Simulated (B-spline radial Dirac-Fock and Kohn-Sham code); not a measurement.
Magnetic form factor of the 4d shell of Ra⁴⁸⁺

System: the Ra⁴⁸⁺ ion in the configuration 1s2 2s2 2p6 3s2 3p6 3d10 4s2 4p6 4d4.

The run's input, task.json:

```json
{"items": [{
  "Z": 88,
  "q": 48,
  "cfg": [[1, 0, 2], [2, 0, 2], [2, 1, 6], [3, 0, 2], [3, 1, 6], [3, 2, 10], [4, 0, 2], [4, 1, 6], [4, 2, 4]],
  "A": 226,
  "rrms": 5.7211,
  "do": ["scatter"],
  "s": [0.0, 0.05, 0.1, 0.15, 0.2, 0.25, 0.3, 0.35, 0.4, 0.45, 0.5, 0.6, 0.7, 0.8, 0.9, 1.0, 1.1, 1.2, 1.4, 1.6, 1.8, 2.0, 2.5, 3.0, 3.5, 4.0, 5.0, 6.0],
  "pz": [0, 0.1, 0.14, 0.19, 0.27, 0.37, 0.52, 0.73, 1.0, 1.4, 2.0, 2.7, 3.8, 5.3, 7.3, 10.0, 14.0, 20.0, 27.0, 38.0, 53.0],
  "hv_scatter": [2000, 5000, 10000, 17479.3, 20000, 50000, 200000, 500000]
}]}
```

Run with: `python xray_run.py task.json out`

The computed values come from a B-spline atomic structure program: Dirac-Fock orbitals of the configuration average with a finite nucleus. ⟨j_K⟩ is the integral of the 4d radial density with the spherical Bessel function j_K(4πsr), s = sin θ/λ.

```
s (Å⁻¹)    ⟨j0⟩    ⟨j2⟩    ⟨j4⟩
      0  1.0000  0.0000  0.0000
   0.05  0.9977  0.0009  0.0000
    0.1  0.9909  0.0036  0.0000
   0.15  0.9797  0.0081  0.0000
    0.2  0.9641  0.0142  0.0001
   0.25  0.9445  0.0220  0.0002
    0.3  0.9209  0.0312  0.0004
   0.35  0.8937  0.0416  0.0007
    0.4  0.8632  0.0532  0.0011
   0.45  0.8297  0.0658  0.0017
    0.5  0.7936  0.0790  0.0026
    0.6  0.7151  0.1069  0.0050
    0.7  0.6310  0.1352  0.0088
    0.8  0.5445  0.1622  0.0140
    0.9  0.4587  0.1864  0.0207
      1  0.3763  0.2067  0.0289
    1.1  0.2995  0.2220  0.0385
    1.2  0.2303  0.2319  0.0492
    1.4  0.1185  0.2349  0.0722
    1.6  0.0445  0.2176  0.0947
```

Radial moments of the shell: ⟨r²⟩ = 0.1236, ⟨r⁴⟩ = 0.02227, ⟨r⁶⟩ = 0.005254 in powers of bohr.
